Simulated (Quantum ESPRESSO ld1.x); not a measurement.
Results of a calculation; reference values are marked as such.
Question: These are the eigenvalues of the occupied orbitals of an atom or ion with whole-number occupations (eV). Level of theory: scalar-relativistic Kohn-Sham, PW91, spin-unpolarised, spherical densities, point nucleus (ld1.x of Quantum ESPRESSO 7.5).

| orbital | eigenvalue |
|---|---|
| 1s | -98669.7 |
| 2s | -17975.0 |
| 2p | -15236.7 |
| 3s | -4415.49 |
| 3p | -3641.60 |
| 3d | -2901.89 |
| 4s | -1059.82 |
| 4p | -806.555 |
| 4d | -528.873 |
| 4f | -226.226 |
| 5s | -211.162 |
| 5p | -137.250 |
| 5d | -55.6847 |
| 6s | -30.8661 |
| 6p | -16.0064 |

Which element is it, and in what charge state? The configuration may be excited.

Answer: Z = 86, radon, charge +1: Rn+ in [Hg] 6p5. The list shows which subshells hold electrons but not how many an open one holds; the 1s level, -3626 hartree, gives Z - s = 85.2 by -(Z - s)^2/2, which with screening and relativity narrows Z to a few neighbours, and the depths of the outer levels then fix element, charge and occupations together.

Cost: the calculation behind this took 0.77 s of wall time on one thread (processor not recorded).
